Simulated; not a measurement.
The osmium ion Os+, configuration [Xe] 4f14 5d6 6s1 (the NIST ground configuration). Calculated with a radial shooting solver on a logarithmic mesh with Libxc functionals: Dirac Kohn-Sham, LDA (Slater exchange, Perdew-Wang correlation), spin-unpolarised, spherical densities, point nucleus; open shells are shared between the two j in proportion to 2j + 1.

Spin-orbit splittings of the eigenvalues, e(l+1/2) - e(l-1/2), with zeta = 2 splitting/(2l+1) and mean radii in bohr:

shell,occ.,splitting (eV),zeta (eV),<r> j=l-1/2,<r> j=l+1/2
2p,6,1530,1020,0.06132,0.06951
3p,6,333.5,222.3,0.1836,0.1987
3d,10,72.29,28.92,0.1735,0.1781
4p,6,78.59,52.39,0.4358,0.4697
4d,10,14.56,5.822,0.4827,0.4941
4f,14,2.809,0.8027,0.5525,0.5607
5p,6,12.36,8.243,1.099,1.200
5d,6,1.099,0.4397,1.718,1.785
6p,0,0.9890,0.6593,3.432,3.746

Cost: the run behind this took 0.28 s on one thread (processor not recorded).
